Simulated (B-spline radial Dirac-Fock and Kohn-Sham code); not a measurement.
**Radiative decay of the 2s hole in Rf⁵⁺**

System: rutherfordium as Rf⁵⁺, configuration 1s2 2s2 2p6 3s2 3p6 3d10 4s2 4p6 4d10 4f14 5s2 5p6 5d10 5f13 6s2 6p6 (tabulated as the ground configuration, which this calculation does not bear out).

Calculated with a radial B-spline solver, using one-electron (LDA, Dirac) transition rates at Dirac-Fock energies.

```tsv
line	multipole	energy (eV)	width (meV)	share (%)
L1-L3	E1	8105.5	522	11.1
L1-M2	E1	23245.5	1740	36.9
L1-M3	E1	24945.6	1010	21.5
L1-M4	E2	25648.3	104	2.21
L1-M5	E2	25960.9	153	3.25
L1-N2	E1	28924.3	484	10.3
L1-N3	E1	29397.6	352	7.48
L1-N4	E2	29734.7	19.5	0.415
L1-N5	E2	29816.7	31.5	0.671
L1-N6	E3	–	0.524	0.0111
L1-N7	E3	–	0.626	0.0133
L1-O2	E1	30524.2	133	2.83
L1-O3	E1	30648.9	99.5	2.12
L1-O4	E2	30786.4	4.18	0.0889
L1-O5	E2	30805.0	6.84	0.146
L1-P2	E1	30932.7	25.8	0.550
L1-P3	E1	30956.6	18.1	0.385
```

The listed lines hold 100.0 % of the radiative rate. A dash stands for an energy that rests on an unreliable hole state. The radiative width is 4.70 eV in the length form and 4.75 eV in the velocity form; the two differ because the transition energies are not eigenvalue differences of the potential that gave the orbitals.
